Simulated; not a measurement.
Question: Coherent X-ray form factor from a spherical all-electron density. Method: scalar-relativistic Kohn-Sham, SCAN, spin-polarised, spherical densities, finite nucleus; meta-GGA in the generalised Kohn-Sham scheme; Fermi nuclear charge, rms radius of each element as measured or else 0.836 A^(1/3) + 0.57 fm; computed with a radial shooting solver on a logarithmic mesh with Libxc functionals.

sin(theta)/lambda (1/angstrom)  f0 (electrons)
0.05                                    87.056
0.1                                     84.431
0.15                                    80.646
0.2                                     76.317
0.25                                    71.947
0.3                                     67.834
0.4                                     60.710
0.5                                     54.801
0.6                                     49.692
0.8                                     41.281
1                                       34.876
1.25                                    28.711
1.5                                     23.832
2                                       17.315

The species is in the configuration that NIST lists as its ground one. Which atom or ion scatters so?

Answer: The protactinium ion Pa3+, [Rn] 5f(up 1.5, down 0.5). Extrapolating in s^2 from the first two rows gives f0(0) = 87.9, near the electron count 88; among species with that count, the fall with angle is slower the higher Z, and the table is that of Z = 91; from so few rows the species is fixed only to a neighbour or two.

Timing: the run behind this took 0.35 s of wall time on one thread (processor not recorded).
